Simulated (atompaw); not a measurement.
## Scattering properties, PAW (atompaw) potential for Ag (Z = 47)

- Element: Ag (Z = 47)
- Generator: atompaw 4.2.0.5
- Type: PAW
- Functional: PBE
- Relativity: scalar-relativistic
- Frozen core: [Kr]
- Valence charge: 11
- Reference configuration: 4d10 5s0.75 5p0.25
- Partial waves: 5s (bound): rc 2.00 bohr; 5s channel at 2.7 Ry: rc 3.00 bohr; 5p (bound): rc 3.00 bohr; 5p channel at 0.18 Ry: rc 3.00 bohr; 4d (bound): rc 3.00 bohr; 4d channel at 2.95 Ry: rc 3.00 bohr
- Local potential: bessel scheme, radius 2.00 bohr
- Core correction: smooth core density matched at 2.35 bohr
- Augmentation charge: besselshape compensation charge, radius 2.65 bohr; PAW radius 3.00 bohr; waves and projectors: custom rrkj vanderbiltortho

The phase is arctan(r·u′/u) with u = r·R(r), unwrapped; energies in Ry, scanned from -3 to 5 Ry. A pole is an energy at which the radial function vanishes at the test radius. The pseudo phase is shifted by a multiple of π to meet the all-electron one at the reference energy, and phase errors are pseudo minus all-electron; the curves can meet again beyond the range given. Levels narrower than the energy grid can be missing from the lists of poles.

```csv
channel,radius (bohr),reference energy (Ry),"poles, all-electron","poles, pseudo",unbroken range about the reference energy with phases within 0.05 rad,phase error 1 Ry above the reference energy (rad)
s,3.00,-0.35,0.80,"0.79, 4.50",below 3.3,-0.002
p,3.00,-0.08,1.78,1.76,below 3.2,-0.000
d,3.00,-0.59,"-0.49, 3.64","-0.48, 3.68",below 0.6,+0.038
```

Phases in the s channel:

```csv
E (Ry),all-electron,pseudo
-3.00,1.351,1.350
-2.52,1.323,1.322
-2.04,1.281,1.279
-1.56,1.206,1.204
-1.08,1.036,1.034
-0.60,0.350,0.349
-0.12,-1.092,-1.092
0.36,-1.450,-1.452
0.84,-1.579,-1.580
1.32,-1.658,-1.660
1.80,-1.731,-1.732
2.28,-1.823,-1.824
2.76,-1.989,-1.989
3.24,-2.462,-2.488
3.72,-3.728,-3.901
4.20,-4.307,-4.484
4.68,-4.488,-5.051
```

Run time: the atompaw run behind this needed 5.5 s on one thread (processor not recorded).
